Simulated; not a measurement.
The gradient vanishes at this geometry of SiF2(CH3)2.

```xyz
11

Si    -0.4879     0.0000    -0.4284
C     -0.7909     0.0000     1.3919
H     -1.8625     0.0000     1.6039
H     -0.3507    -0.8846     1.8587
H     -0.3507     0.8846     1.8587
C      1.2893     0.0000    -0.9542
H      1.9611     0.0000    -0.0929
H      1.5121    -0.8839    -1.5557
H      1.5121     0.8839    -1.5557
F     -1.2159     1.2713    -1.0631
F     -1.2159    -1.2713    -1.0631
```
Charge 0, spin multiplicity 1.

Question: A frequency calculation with PBE0/def2-TZVP, restricted as run follows. What does it show?

Answer: First-order saddle, 137i cm⁻¹. Vibrational wavenumbers (cm⁻¹): 137i, 152, 198, 215, 258, 324 (the lowest ones). The lowest imaginary mode moves mainly H8, H9, H7. Stepping along it and relaxing lowers the energy by 1.10 kcal/mol: the bonds are kept, in a shape that is tetrahedral (that point against this one: another conformation, C–Si–C–H torsions 60/180° against 0/60/120/180°), and the point group is then C2v (minimum).
